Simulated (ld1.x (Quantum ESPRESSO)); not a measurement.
# PBEsol PAW dataset for americium, fully relativistic all-electron reference.

* Element: Am
* Generator: ld1.x (Quantum ESPRESSO) 7.5
* Type: PAW
* Functional: PBEsol
* Relativity: fully relativistic
* Frozen core: [Xe] 4f14 5d10 5f6
* Valence charge: 11
* Reference configuration: 6s2 6p6 6d1 7s1 7p0 (charge +1)
* Partial waves: 6s (bound): rcut 2.10, rcutus 2.60 bohr; 7s (bound): rcut 2.10, rcutus 2.60 bohr; 6p (bound): rcut 2.30, rcutus 2.55 bohr; 7p (bound, empty): rcut 2.30, rcutus 2.55 bohr; 6d (bound): rcut 2.70, rcutus 3.45 bohr; 6d channel at 0.15 Ry: rcut 2.70, rcutus 3.45 bohr
* Local potential: all-electron potential smoothed inside 2.70 bohr (lloc = -1)
* Core correction: a·sin(br)/r model core, default radius (ld1.x builds one for every PAW set, though the input has nlcc=.false.)
* Augmentation charge: BESSEL, radius 2.00 bohr

Open shells are filled in proportion to 2j + 1 (rel_dist='average').

All-electron outer shells of the reference configuration (PBEsol, scalar-relativistic, ld1.x):

```csv
shell,level (eV),outermost node (bohr),outermost maximum (bohr)
6s,-60.47,0.73,1.26
6p,-31.73,0.83,1.50
5f,-12.36,0.41,0.95
7s,-9.77,1.63,3.15
6d,-7.90,1.00,2.22
7p,-5.40,2.06,4.25
```

What the tests gave:

* Configuration tests: test run stopped at test 2 of 7 (negative rho)

The ghost test of this file was not conclusive.

Generation and tests took about 10 s on one core of a shared server CPU.
